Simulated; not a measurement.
A geometry optimisation was started from the structure below. TiCl4 (intended: SMILES [Cl][Ti]([Cl])([Cl])[Cl]), all coordinates scaled by 0.88.

```xyz
5

Ti    -0.0008     0.0004     0.0017
Cl     1.4952    -0.4835    -0.9933
Cl     0.5150     0.4062     1.7370
Cl    -0.8009     1.4875    -0.7715
Cl    -1.2086    -1.4106     0.0260
```
Charge 0, spin multiplicity 1.

### Question
Where does a relaxation with PBE/def2-TZVP, restricted as run take it?

### Answer
After 5 energy evaluations the energy has fallen by 141.6 kcal/mol and the intended bonds are there. The end point (Td): minimum.

Final geometry:
```xyz
5

Ti     0.0000     0.0000     0.0000
Cl     1.7555    -0.5677    -1.1657
Cl     0.6056     0.4770     2.0417
Cl    -0.9413     1.7478    -0.9067
Cl    -1.4199    -1.6571     0.0307
```

Bonds are judged by distance (1.2 times the sum of covalent radii, 1.32 for bridging hydrogen, 1.5 where pieces are held stiffly; atoms across a flat four-ring of two O, N, S or halogen bridges, and doubly bridged s-block atoms, are not joined).
